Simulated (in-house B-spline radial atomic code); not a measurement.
## Response and correlation of the astatine ion At³⁺

Closed shell [Xe] 4f14 5d10 6s2 (6p1/2)2. Computed with a B-spline radial code for spherical atoms: Dirac-Hartree-Fock, relativistic RPA (time-dependent Dirac-Hartree-Fock) for the response and second-order many-body perturbation theory for correlation, no-pair Dirac-Coulomb Hamiltonian, finite nucleus.

The shells are closed in jj coupling only; the real ground state mixes other jj configurations.

Command:
```bash
python run_mb.py task.json out
```
Settings (nuclear radius in fm, box in bohr, cutoff in hartree; a minus after a letter marks j = l - 1/2):
```
basis_form          2
Z                   85
core_configuration  [Xe] 4f14 5d10 6s2 6p-2
rms_radius          5.53912
mass_number         210
speed_of_light      137.036
box_radius          14.844
lmax                7
intervals           63
virtual_cutoff      180625.0
```

Run time, properties included: 40 s on 1 thread of Arm Neoverse N1, on a shared host.

```
multipole (bohr³, bohr⁵, bohr⁷)  uncoupled  coupled RPA
                         dipole     10.429       9.6853
                     quadrupole     50.688       88.759
                       octupole     251.47            ?
```

(1) What is the coupled octupole polarisability?

(2) Which subshells carry the dipole polarisability?

(3) What does the dipole shielding factor come to?

Dipole polarisability at imaginary frequency:

```csv
u (Eh),α(iu) (bohr³)
0,9.685
0.4,7.736
1.2,3.633
2.4,1.749
4,0.9162
8,0.3321
16,0.1145
40,0.02672
```

(4) What dispersion coefficients follow for two such ions (the dispersion part alone)?

Lowest J = 1 odd-parity excitations:

```csv
energy (eV),oscillator strength,leading channel,weight
16.333,0.147,6s1/2 → p3/2,0.72
17.726,0.0495,6p1/2 → s1/2,0.957
18.663,3.12,6p1/2 → d3/2,0.765
26.871,0.0326,6p1/2 → s1/2,0.98
27.146,0.21,6p1/2 → d3/2,0.976
31.536,0.000341,6p1/2 → s1/2,0.696
31.558,0.0776,6p1/2 → d3/2,0.68
33.435,0.0137,6s1/2 → p1/2,0.95
```

Second-order correlation energy by the highest angular momentum of the excited pair (hartree): s -0.03514, p -0.3121, d -0.8635, f -1.881, g -1.526, h -0.5528, i -0.2546, k -0.1281.

(5) What is the second-order correlation energy at the partial-wave limit?

Results:

(1) 326.64 atomic units, +30 % against the uncoupled value.

(2) 6p1/2 52.8 %, 6s1/2 37.3 %, 5d5/2 7.2 %.

(3) The dipole shielding factor is 0.964, against the exact N/Z = 82/85 = 0.965 of the non-relativistic theorem.

(4) C6 = (3/π)∫α(iu)²du = 65.43 hartree·bohr⁶ and C8 = 1766 hartree·bohr⁸.

(5) The listed waves sum to -5.5537 hartree; extrapolating the increments as (l + 1/2)⁻⁴ gives -5.8157 hartree, -1.93 eV per electron.
